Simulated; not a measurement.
The same ligand exchange along the group F, Cl, Br.

Isolated molecules relaxed with PBE0-D4/def2-TZVP; ΔE leaves out vibrations. CBS: MP2 limit from def2 TZ/QZ plus the TZ coupled-cluster correction, frozen cores. Functionals use def2-TZVPP. For As, Br, Ga outer-core shells are correlated without core-valence functions, which leaves a few kJ/mol of doubt a bond. Scalar relativity is left out up to krypton. One conformer a species, not always the lowest.

```tsv
reaction	B2PLYP (kJ/mol)	PBE-D4 (kJ/mol)	RPA@PBE/def2-TZVPP (kJ/mol)
`[F][Ga]([F])[O][SiH3]` + `CO[AsH2]` → `CO[AsH][SiH3]` + `[OH][Ga]([F])[F]`	84	57	85
`[SiH3][O][Ga]([Cl])[Cl]` + `CO[AsH2]` → `CO[AsH][SiH3]` + `[OH][Ga]([Cl])[Cl]`	84	59	86
`[SiH3][O][Ga]([Br])[Br]` + `CO[AsH2]` → `CO[AsH][SiH3]` + `[OH][Ga]([Br])[Br]`	85	59	87
```

Question: Give the CCSD(T)/CBS values in the same order. (Estimate.)

Answer: the program gave: 80, 81, 82 kJ/mol.

Largest T1 diagnostic: 0.015, for `[OH][Ga]([F])[F]`.

Wall times of runs on species here: PBE0-D4/def2-TZVP vibrational analysis (8 runs), 33 s to 13 min each. They ran on 2 to 4 threads of Arm Neoverse V1 or Arm Neoverse V2 (where recorded), plus one NVIDIA H100 GPU for one of the runs. Some shared hosts and GPUs; development build.
